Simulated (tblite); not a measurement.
H4Al2Br4N2, singlet, at a GFN2-xTB geometry (such geometries of metal compounds can be far from the true shape); GFN1-xTB (tblite).

tblite was given this input:
```
$ tblite run mol.xyz --method gfn1 --charge 0 --spin 0 --json tblite.json --no-restart

# file mol.xyz
12

Al     1.39388272    -0.03933318    -0.06067796
Al    -1.39334171     0.03951266     0.07194146
N      0.03942794     1.40161645    -0.00465320
H      0.01825740     2.02303642    -0.81903963
H      0.09563557     2.02841599     0.80399711
Br     2.51534429    -0.03656274     1.88518631
Br     2.28472899    -0.09935399    -2.12116057
N     -0.03755230    -1.40099420     0.04370314
H     -0.09356366    -2.04801947    -0.74879749
H     -0.01506056    -2.00168501     0.87353261
Br    -2.32318790     0.10031112     2.11540937
Br    -2.47761199     0.03536455    -1.89456277
```

Output, abridged:

```
xTB calculator
 | screened Coulomb repulsion
 | Coulomb electrostatics
 |  * isotropic Klopman-Ohno-Mataga-Nishimoto electrostatics
 |  * onsite third-order electrostatics
 | DFT-D3(BJ) dispersion correction

halogen bonding energy   -3.5328877946901E-09 Eh
repulsion energy          1.3926982556420E-01 Eh
dispersion energy        -9.3023855024297E-03 Eh
number of electrons       4.8000000000000E+01 e
integral cutoff           4.0000000000000E+01 bohr

------------------------------------------------------------
  cycle        total energy    energy error   density error
------------------------------------------------------------
      1     -26.92730059979  -2.7057268E+01   5.4460463E-01
      2     -27.04739154555  -1.2009095E-01   2.5529656E-01
      3     -27.04707764234   3.1390322E-04   8.0930009E-02
      4     -27.05000111478  -2.9234724E-03   3.0762672E-02
      5     -27.05252586470  -2.5247499E-03   6.0475199E-03
      6     -27.05257150565  -4.5640953E-05   4.7055831E-03
      7     -27.05265011678  -7.8611131E-05   2.7460850E-04
      8     -27.05265038159  -2.6480706E-07   1.6230997E-05
------------------------------------------------------------

electronic energy        -2.7182617818118E+01 Eh
total energy             -2.7052650381589E+01 Eh

Post processing:
 | Mayer-Wiberg bond orders

[Info] JSON dump of results written to 'tblite.json'
```
